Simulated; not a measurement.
Program: an electronic-structure code. Geometries: PBE0-D4/def2-TZVP. ΔE: electronic, gas phase. CBS: MP2 limit from def2 TZ/QZ plus the TZ coupled-cluster correction, frozen cores. DFT in def2-TZVPP. B3LYP here is the variant with VWN-RPA as its local correlation; programs differ in this. Each species was taken in one conformer, which may not be the lowest.

Reaction (cleavage of the Si–Si bond): `C=C([SiH3])[SiH2][SiH3]` + `CO[Si](O)(O)O` → `CO[Si](O)(O)O[SiH3]` + `C=C([SiH3])[SiH3]`

`C=C([SiH3])[SiH2][SiH3]`:

Z-matrix (Å, degrees):
```
Si
C 1 1.866
H 1 1.488 2 110.5
H 1 1.487 2 109.3 3 120.7
H 1 1.488 2 110.4 3 -118.9
Si 2 1.869 1 121.0 3 58.9
C 2 1.337 1 119.4 3 -122.3
Si 6 2.343 2 111.0 1 64.6
H 6 1.491 2 110.1 1 -55.1
H 6 1.491 2 109.0 1 -174.3
H 7 1.089 2 122.3 1 -180.0
H 7 1.089 2 122.2 1 0.1
H 8 1.488 6 110.6 2 -62.4
H 8 1.488 6 110.3 2 177.5
H 8 1.488 6 110.2 2 57.5
```

`CO[Si](O)(O)O`:

```xyz
12

C    -1.525    0.257    1.087
O    -0.572    0.822    0.214
Si    0.632   -0.027   -0.472
O     1.397    1.108   -1.362
O     1.603   -0.757    0.619
O     0.101   -1.292   -1.356
H    -2.208    1.047    1.401
H    -1.050   -0.171    1.976
H    -2.103   -0.531    0.593
H     2.162    0.812   -1.858
H     2.043   -0.183    1.247
H    -0.480   -1.085   -2.089
```

`CO[Si](O)(O)O[SiH3]`:

Cartesian coordinates in Å:
```
C 1.296 0.438 -1.931
O 0.163 -0.374 -1.716
Si -0.748 -0.338 -0.369
O -1.613 1.030 -0.175
O -1.788 -1.585 -0.480
O 0.233 -0.416 0.918
Si 0.347 0.038 2.489
H 1.025 1.498 -1.966
H 1.737 0.159 -2.889
H 2.043 0.292 -1.144
H -2.408 1.122 -0.700
H -1.474 -2.368 -0.934
H 1.348 -0.841 3.141
H -0.961 -0.104 3.177
H 0.801 1.449 2.578
```

`C=C([SiH3])[SiH3]`:

Z-matrix (Å, degrees):
```
Si
C 1 1.866
H 1 1.488 2 110.5
H 1 1.488 2 110.5 3 -118.9
H 1 1.488 2 109.4 3 120.6
Si 2 1.866 1 121.1 3 59.5
C 2 1.337 1 119.4 3 -120.5
H 6 1.488 2 109.4 1 179.6
H 6 1.488 2 110.5 1 -59.8
H 6 1.488 2 110.5 1 59.0
H 7 1.089 2 122.3 1 -180.0
H 7 1.089 2 122.3 1 0.0
```

```tsv
level	ΔE (kcal/mol)	difference from CCSD(T)/CBS
PBE-D4	-19.3	6.6
PBE0-D4	-21.6	4.3
B3LYP-D4	-26.2	-0.3
ωB97M-V	-26.7	-0.8
B2PLYP	-27.4	-1.5
r2SCAN	-24.2	1.7
B3LYP	-26.7	-0.8
HF/def2-TZVPP	-33.8	-7.9
MP2/def2-TZVPP	-27.4	-1.5
CCSD/def2-TZVPP	-27.2	-1.3
HF/def2-QZVPP	-34.5	-8.6
MP2/def2-QZVPP	-27.5	-1.6
SCS-MP2/def2-QZVPP	-29.0	-3.1
HF/CBS(def2)	-34.5	-8.6
MP2/CBS(def2)	-27.2	-1.3
CCSD/CBS(def2)	-27.1	-1.2
CCSD(T)/CBS	-25.9	0
```

Largest T1 diagnostic among the species: 0.013.

From PBE to PBE0 (25 % exact exchange), in def2-TZVPP and without D4, ΔE moves by −2.3 kcal/mol. In def2-TZVPP, CCSD(T) changes the Hartree–Fock value by +7.7 kcal/mol (the triples alone add +1.1 kcal/mol) and MP2 changes it by +6.4 kcal/mol.

CCSD(T)/CBS has its own doubt, a few kJ/mol and more with outer-core shells, so smaller differences from it don't rank the levels.

Wall-clock times of runs on species here (12 to 15 atoms): PBE-D4/def2-TZVPP single point (4 runs), 2 to 2.8 s each on 2 to 4 threads, plus one NVIDIA H100 GPU for 2 of the runs; B3LYP-D4/def2-TZVPP single point (4 runs), 2.4 to 5.5 s each on 2 to 4 threads, plus one NVIDIA H100 GPU for 2 of the runs; wB97M-V/def2-TZVPP single point (4 runs), 3.9 to 13 s each on 2 to 4 threads, plus one NVIDIA H100 GPU for 2 of the runs; MP2/def2-QZVPP single point (4 runs), 4.8 to 27 s each on 2 to 4 threads, plus one NVIDIA H100 GPU for 2 of the runs; PBE0-D4/def2-TZVP relaxation (4 runs), 15 s to 2.6 min each on 2 to 4 threads, plus one NVIDIA H100 GPU for 2 of the runs; PBE0-D4/def2-TZVP vibrational analysis, 3.2 min on 4 threads. They ran on AMD EPYC 7R13 or Arm Neoverse V2. The hosts and some GPUs were shared with other jobs. The program was a development build.
